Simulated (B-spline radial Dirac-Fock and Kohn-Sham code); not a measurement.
# Magnetic form factor of the 5f shell of No³⁺

System: the No³⁺ ion, 1s2 2s2 2p6 3s2 3p6 3d10 4s2 4p6 4d10 4f14 5s2 5p6 5d10 5f12 6s2 6p6 6d1 (an excited configuration).

Input file task.json (cfg lists n, l and occupation; rrms is the nuclear radius in fm):

```json
{"items": [{
  "Z": 102,
  "q": 3,
  "cfg": [[1, 0, 2], [2, 0, 2], [2, 1, 6], [3, 0, 2], [3, 1, 6], [3, 2, 10], [4, 0, 2], [4, 1, 6], [4, 2, 10], [4, 3, 14], [5, 0, 2], [5, 1, 6], [5, 2, 10], [5, 3, 12], [6, 0, 2], [6, 1, 6], [6, 2, 1]],
  "A": 259,
  "rrms": 5.8989,
  "do": ["scatter"],
  "s": [0.0, 0.08, 0.09, 0.11, 0.13, 0.16, 0.19, 0.23, 0.28, 0.33, 0.4, 0.48, 0.58, 0.7, 0.84, 1.01, 1.22, 1.47, 1.77, 2.12, 2.56, 3.08, 3.7],
  "pz": [0, 0.1, 0.2, 0.3, 0.4, 0.5, 0.6, 0.8, 1.0, 1.2, 1.4, 1.6, 1.8, 2.0, 2.5, 3.0, 4.0, 5.0, 7.0, 10.0, 15.0, 20.0, 30.0, 40.0, 60.0, 100.0],
  "hv_scatter": [5000, 8047.8, 10000, 17479.3, 20000, 100000, 200000, 1000000]
}]}
```

Command: `python xray_run.py task.json out`

Level of theory: Dirac-Fock orbitals of the configuration average with a finite nucleus; a B-spline atomic structure program. ⟨j_K⟩ is the integral of the 5f radial density with the spherical Bessel function j_K(4πsr), s = sin θ/λ.

| s (Å⁻¹) | ⟨j0⟩ | ⟨j2⟩ | ⟨j4⟩ | ⟨j6⟩ |
| --- | --- | --- | --- | --- |
| 0 | 1.0000 | 0.0000 | 0.0000 | 0.0000 |
| 0.08 | 0.9483 | 0.0204 | 0.0002 | 0.0000 |
| 0.09 | 0.9351 | 0.0255 | 0.0003 | 0.0000 |
| 0.11 | 0.9049 | 0.0371 | 0.0007 | 0.0000 |
| 0.13 | 0.8700 | 0.0503 | 0.0013 | 0.0000 |
| 0.16 | 0.8105 | 0.0720 | 0.0027 | 0.0001 |
| 0.19 | 0.7446 | 0.0951 | 0.0050 | 0.0002 |
| 0.23 | 0.6509 | 0.1257 | 0.0096 | 0.0006 |
| 0.28 | 0.5316 | 0.1606 | 0.0179 | 0.0015 |
| 0.33 | 0.4176 | 0.1884 | 0.0287 | 0.0032 |
| 0.4 | 0.2773 | 0.2124 | 0.0465 | 0.0072 |
| 0.48 | 0.1527 | 0.2183 | 0.0679 | 0.0142 |
| 0.58 | 0.0509 | 0.2001 | 0.0908 | 0.0256 |
| 0.7 | -0.0081 | 0.1573 | 0.1075 | 0.0407 |
| 0.84 | -0.0228 | 0.1010 | 0.1105 | 0.0562 |
| 1.01 | -0.0074 | 0.0455 | 0.0961 | 0.0674 |
| 1.22 | 0.0170 | 0.0074 | 0.0660 | 0.0682 |
| 1.47 | 0.0294 | -0.0047 | 0.0323 | 0.0560 |

Radial moments of the shell: ⟨r²⟩ = 1.129, ⟨r⁴⟩ = 2.425, ⟨r⁶⟩ = 9.379 in powers of bohr.

Values without a named source are computed, but for edge energies of neutral atoms, which are taken from tables.
